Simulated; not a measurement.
Computed with an electronic-structure code on PBE0-D4/def2-TZVP structures; ΔE is electronic, products minus reactants. CBS: MP2 limit from def2 TZ/QZ plus the TZ coupled-cluster correction, frozen cores. This one scheme is used for every species. Elements past krypton have def2 core potentials. For Sb outer-core shells are correlated without core-valence functions, which leaves a few kJ/mol of doubt a bond. One conformer a species, not always the lowest.

Consider the formal exchange of groups at the Si–C bond: `[SiH3][CH](S)[SbH2]` + `[CH3][AlH2]` → `[AlH2][CH2][SiH3]` + `S[CH2][SbH2]`.

```json
{"species": "`[SiH3][CH](S)[SbH2]`", "HF/def2-QZVPP energy (Eh)": "-967.69762"}
{"species": "`[CH3][AlH2]`", "HF/def2-QZVPP energy (Eh)": "-282.71430"}
{"species": "`[AlH2][CH2][SiH3]`", "HF/def2-QZVPP energy (Eh)": "-572.83548"}
{"species": "`S[CH2][SbH2]`", "HF/def2-QZVPP energy (Eh)": "-677.58443"}
```

Task: Work out ΔE.

Result: ΔE = (-572.83548) + (-677.58443) − (-967.69762) − (-282.71430) = -0.00799 Eh = -0.22 eV. CCSD(T)/CBS gives -0.06 eV.

Largest T1 diagnostic among the species: 0.013.

In def2-TZVPP, CCSD(T) changes the Hartree–Fock value by +0.14 eV (the triples alone add +0.03 eV) and MP2 changes it by +0.18 eV. The D4 term adds +0.09 eV with B3LYP and +0.05 eV with PBE0; it sums over pairs of atoms, weighted by their polarisabilities, and B3LYP, whose exchange is more repulsive, gets the larger term. Leaving LDA and LC-ωPBE aside and taking each functional with its dispersion term where it has one, the values, not all of them listed here, spread over 0.06 eV, from B2PLYP to BLYP-D4. LDA lies +0.07 eV from PBE without D4.

B3LYP here is the variant with VWN-RPA as its local correlation; programs differ in this.

Wall times of runs on species here (7 to 11 atoms): BLYP-D4/def2-TZVPP single point (4 runs), 1.2 to 2.9 s each on 2 to 4 threads; LC-wPBE/def2-TZVPP single point (3 runs), 1.7 to 3.8 s each on 2 to 4 threads; CCSD(T)/def2-TZVPP single point (4 runs), 6 s to 5 min each on 2 to 4 threads; CCSD(T)/def2-QZVPP single point, 6.2 min on 2 threads. They ran on Arm Neoverse V1 or Intel Xeon 6975P-C (where recorded). Some hosts were shared, so the times are rough. The program was a development build.
